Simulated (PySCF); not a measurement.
1,1,2-trichloro-2-fluoroethene (C2Cl3F), SMILES FC(Cl)=C(Cl)Cl. Atoms are numbered in the order given.

```xyz
6

F      1.9028    -0.6958     0.0000
C      0.5808    -0.6544     0.0000
Cl    -0.1657    -2.1995     0.0000
C     -0.0832     0.5157     0.0000
Cl    -1.8047     0.6075     0.0000
Cl     0.7874     2.0093     0.0000
```

Geometry: B3LYP-D3(BJ)/def2-SVP.

Level of theory: PySCF with PBE/def2-TZVP.

ESP charges are fitted to the potential on shells at 1.4 to 2.0 van der Waals radii. Atomic charges (e):

| atom | ESP fit | meta-Löwdin | Mulliken | IAO |
|---|---|---|---|---|
| F1 | -0.10 | -0.20 | -0.11 | -0.21 |
| C2 | 0.22 | 0.22 | 0.18 | [?] |
| Cl3 | -0.01 | 0.03 | -0.02 | [?] |
| C4 | -0.18 | -0.09 | 0.00 | -0.14 |
| Cl5 | 0.02 | 0.02 | -0.03 | [?] |
| Cl6 | 0.04 | 0.02 | -0.03 | [?] |

Task: Complete the blanks. (The exact figures need the calculation; the answer reports its results.)

Result: 
- C2, IAO: 0.21
- Cl3, IAO: 0.05
- Cl5, IAO: 0.05
- Cl6, IAO: 0.04

Computed Mayer and Wiberg (Löwdin basis) orders of the bonds:
```csv
bond,Mayer,Wiberg
F1–C2,1.16,1.82
C2–Cl3,1.24,1.79
C2–C4,1.66,1.95
C4–Cl5,1.18,1.76
C4–Cl6,1.17,1.75
```
